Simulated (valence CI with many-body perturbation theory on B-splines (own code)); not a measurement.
# Energy levels of Bk XVII

Calculated by valence CI with perturbative core correlation (CI+MBPT): three valence electrons over a frozen Dirac-Fock core [Xe] 4f14 5d10, a basis of 7 s, 7 p, 7 d, 7 f, 4 g, 2 h functions for each j, with the one-electron correlation potential Σ1 (screened to all orders), the two-electron term Σ2, the three-electron term Σ3, Breit, model QED; selected single and double excitations, second order for the rest, scaled by the run's own slope (own B-spline code, finite nucleus).

No measured levels were compared; by estimate terms of the open shell hold to a few per cent of their energy, and close levels can change places; configurations with another count of f electrons can be misplaced by thousands of cm⁻¹. The lowest computed level is not the ground level that NIST lists (2F°5/2, for many ions itself from theory).

Levels 1 to 45 of 201, with energies above the lowest level, (6s^2 6p1/2) J=1/2. "Leading %" is the weight of the configuration and term that name the level; weights of strongly mixed levels are sums over their largest components and can fall short. In the jj column 3d3/2^4 stands for four electrons in 3d with j = 3/2.

```csv
No.,Configuration,Term,J,E (eV),Leading %,g,Second component,Leading jj
1,6s2 6p,2P°,1/2,0.000,99,0.665,,6s^2 6p1/2 (99 %)
2,5f 6s2,2F°,5/2,1.152,99,0.855,,5f5/2 6s^2 (99 %)
3,5f 6s2,2F°,7/2,3.462,99,1.142,,5f7/2 6s^2 (99 %)
4,6s2 6p,2P°,3/2,24.963,99,1.333,,6s^2 6p3/2 (99 %)
5,5f 6s 6p,4G,5/2,26.320,63,0.733,15 % 5f 6s 6p 4F,5f5/2 6s 6p1/2 (98 %)
6,5f 6s 6p,4G,7/2,28.042,46,0.995,17 % 5f 6s 6p 4F,5f5/2 6s 6p1/2 (61 %)
7,5f 6s 6p,4F,3/2,28.152,40,0.582,23 % 5f2 6s 4F,5f5/2 6s 6p1/2 (68 %)
8,6s 6p2,4P,1/2,28.239,54,2.198,26 % 6s 6p2 2S,6s 6p1/2^2 (89 %)
9,5f2 6s,4H,7/2,28.374,74,0.744,7 % 5f2 6s 2G,5f5/2^2 6s (78 %)
10,5f 6s 6p,4D,5/2,28.594,18,1.044,17 % 5f 6s 6p 4F,5f5/2 6s 6p1/2 (74 %)
11,5f2 6s,4H,9/2,28.979,63,1.007,16 % 5f2 6s 2G,5f5/2^2 6s (79 %)
12,5f 6s 6p,4D,7/2,29.185,36,1.200,16 % 5f 6s 6p 4F,5f7/2 6s 6p1/2 (75 %)
13,5f2 6s,4F,3/2,30.110,66,0.486,16 % 5f 6s 6p 4F,5f5/2^2 6s (56 %)
14,5f2 6s,4H,9/2,30.244,22,1.157,18 % 5f 6s 6p 4G,5f7/2 6s 6p1/2 (50 %)
15,5f2 6s,4F,5/2,30.465,70,1.053,6 % 5f2 6s 2D,5f5/2^2 6s (50 %)
16,5f2 6s,4H,11/2,30.653,94,1.129,5 % 5f2 6s 2H,5f5/2 5f7/2 6s (92 %)
17,5f2 6s,2G,7/2,31.190,26,1.024,24 % 5f 6s 6p 2G,5f7/2 6s 6p1/2 (55 %)
18,5f2 6s,4F,7/2,31.375,87,1.211,,5f5/2 5f7/2 6s (86 %)
19,5f 6s 6p,2F,5/2,31.421,31,1.026,29 % 5f 6s 6p 2D,5f7/2 6s 6p1/2 (73 %)
20,5f2 6s,2H,9/2,31.844,51,1.020,13 % 5f2 6s 4H,5f5/2 5f7/2 6s (57 %)
21,5f2 6s,4H,13/2,32.047,92,1.217,8 % 5f2 6s 2I,5f7/2^2 6s (61 %)
22,5f2 6s,4F,9/2,32.302,49,1.178,28 % 5f2 6s 2H,5f5/2 5f7/2 6s (69 %)
23,5f2 6s,2F,5/2,32.796,31,1.083,19 % 5f2 6s 2D,5f5/2 5f7/2 6s (54 %)
24,5f2 6s,2G,7/2,33.229,42,0.970,21 % 5f 6s 6p 2G,5f5/2 5f7/2 6s (52 %)
25,5f2 6s,4P,1/2,33.323,88,2.581,4 % 5f2 6s 2S,5f5/2^2 6s (58 %)
26,5f2 6s,4P,3/2,33.561,69,1.441,24 % 5f2 6s 2D,5f5/2 5f7/2 6s (90 %)
27,5f2 6s,4P,5/2,33.649,43,1.226,42 % 5f2 6s 2F,5f5/2 5f7/2 6s (98 %)
28,5f2 6s,2H,11/2,33.796,60,1.026,38 % 5f2 6s 2I,5f5/2 5f7/2 6s (80 %)
29,5f2 6s,2G,9/2,33.986,59,1.159,28 % 5f2 6s 4F,5f7/2^2 6s (86 %)
30,5f2 6s,2D,3/2,34.378,46,1.137,28 % 5f2 6s 4P,5f5/2 5f7/2 6s (69 %)
31,5f2 6s,2I,13/2,34.962,92,1.088,8 % 5f2 6s 4H,5f5/2 5f7/2 6s (61 %)
32,5f2 6s,2F,7/2,35.136,75,1.092,20 % 5f2 6s 2G,5f7/2^2 6s (89 %)
33,5f2 6s,2I,11/2,35.345,61,0.988,35 % 5f2 6s 2H,5f7/2^2 6s (73 %)
34,5f2 6s,2P,1/2,35.850,92,0.797,,5f5/2 5f7/2 6s (79 %)
35,5f2 6s,2D,5/2,35.969,51,1.335,40 % 5f2 6s 4P,5f7/2^2 6s (97 %)
36,5f2 6s,2P,3/2,37.327,79,1.236,18 % 5f2 6s 2D,5f7/2^2 6s (73 %)
37,5f2 6s,2S,1/2,40.784,87,1.964,6 % 5f2 6s 2P,5f7/2^2 6s (83 %)
38,6s 6p2,4P,3/2,50.071,88,1.626,8 % 6s 6p2 2D,6s 6p1/2 6p3/2 (97 %)
39,5f 6s 6p,4F,7/2,51.077,44,1.143,26 % 5f 6s 6p 4G,5f5/2 6s 6p3/2 (97 %)
40,5f 6s 6p,4F,5/2,51.117,42,1.085,19 % 5f 6s 6p 4D,5f5/2 6s 6p3/2 (87 %)
41,5f 6s 6p,4D,3/2,51.883,60,0.952,29 % 5f 6s 6p 4F,5f5/2 6s 6p3/2 (95 %)
42,5f 6s 6p,4G,9/2,52.007,53,1.221,35 % 5f 6s 6p 4F,5f5/2 6s 6p3/2 (68 %)
43,5f 6s 6p,4D,1/2,52.397,100,-0.003,,5f5/2 6s 6p3/2 (100 %)
44,6s 6p2,2D,5/2,52.517,46,1.320,33 % 6s 6p2 4P,6s 6p1/2 6p3/2 (78 %)
45,5f 6s 6p,4G,11/2,53.617,100,1.272,,5f7/2 6s 6p3/2 (100 %)
```

Where two levels of one J and parity lie close, their mixing, g and order are uncertain.

The ionisation energy to 6s2 1S_0 of the next ion comes out as 295.39 eV (NIST: 303 ± 15 eV (theoretical)). All 201 levels together are meant to be complete up to 97.830 eV.

The run behind this needed 2.3 min of wall time on one thread of Intel Xeon at 2.3 GHz. The host was shared with other jobs, which can slow a run.
